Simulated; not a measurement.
All-electron atom: the uranium ion U+ in [Rn] 5f2 7s2 7p1 (not the ground configuration). Calculated with a radial shooting solver on a logarithmic mesh with Libxc functionals: scalar-relativistic Kohn-Sham, r2SCAN, spin-unpolarised, spherical densities, finite nucleus; meta-GGA in the generalised Kohn-Sham scheme; Fermi nuclear charge, rms radius 5.8571 fm.

Normalised radial functions P(r) = r R(r), r in bohr:

```
   r/bohr * 5p, o 6p (the largest magnitude, 1.37, reaches the edge; | marks zero, & curves that meet)
 0.001981                             &
 0.002728                             o*
 0.003787                             o*
 0.005215                             |&
 0.007181                             |o*
 0.009969                             |o *
  0.01373                             | o  *
  0.01891                             |  o   *
  0.02604                             |  o    *
  0.03614                             |  o   *
  0.04977                             | o *
  0.06854                          * o|
  0.09515                   *     o   |
    0.131                    *    o   |
   0.1805                             |o *
   0.2485                             |     o        *
    0.345                             |  o      *
   0.4751                 *     o     |
   0.6542  *                 o        |
   0.9082       *                     |o
    1.251                    *        |             o
    1.722                           * |                o
    2.372                             *          o
    3.293                             *   o
    4.535                             *o
    6.245                             &
    8.669                             &
    11.94                             &
```

5p: eigenvalue -226.62 eV, 3 radial nodes at r = 0.0597, 0.171, 0.405 bohr, <r> = 0.751 bohr, 90 % of the charge inside 1.07 bohr. 6p: eigenvalue -36.370 eV, 4 radial nodes at r = 0.0595, 0.169, 0.389, 0.884 bohr, <r> = 1.76 bohr, 90 % of the charge inside 2.51 bohr.

The calculation behind this took 0.26 s (wall time) on one thread of Intel Xeon Platinum 8259CL. The host was shared, so the time is rough.
